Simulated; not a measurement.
Consider the cleavage of the Ga–B bond: `F[BH][GaH][F]` + `CC(C)N` → `CC(C)[NH][GaH][F]` + `BF`.

Gas-phase electronic energies from the program, PBE0-D4/def2-TZVP geometries. CCSD(T)/CBS adds triple-zeta CCSD(T) − MP2 to the extrapolated MP2 energy (def2 sets, frozen cores). This one scheme is used for every species. For Ga outer-core shells are correlated without core-valence functions, which leaves a few kJ/mol of doubt a bond. Scalar relativity is left out up to krypton. One conformer a species, not always the lowest.

```
            species  CCSD(T)/def2-TZVPP energy (Eh)
    `F[BH][GaH][F]`                     -2149.00105
           `CC(C)N`                      -174.18794
`CC(C)[NH][GaH][F]`                     -2197.45995
               `BF`                      -125.75952
```

Q: Work out ΔE.

A: ΔE = (-2197.45995) + (-125.75952) − (-2149.00105) − (-174.18794) = -0.03048 Eh = -80.0 kJ/mol. CCSD(T)/CBS gives -79.1 kJ/mol.

Largest T1 diagnostic among the species: 0.015.

The D4 term adds −9.1 kJ/mol with B3LYP and −5.2 kJ/mol with PBE0; it sums over pairs of atoms, weighted by their polarisabilities, and B3LYP, whose exchange is more repulsive, gets the larger term. From PBE to PBE0 (25 % exact exchange), in def2-TZVPP and without D4, ΔE moves by −4.7 kJ/mol.

B3LYP here is the variant with VWN-RPA as its local correlation; programs differ in this.

Wall-clock times of runs on species here (4 to 15 atoms): PBE0-D4/def2-TZVPP single point (4 runs), 0.3 to 12 s each on 2 to 4 threads, plus one NVIDIA H100 GPU for one of the runs; PBE0-D4/def2-TZVP vibrational analysis (3 runs), 2.1 s to 1.7 min each on 2 to 4 threads. They ran on various AMD EPYC and Arm Neoverse processors (where recorded). Some hosts and some GPUs were shared, so the times are rough. The program was a development build.
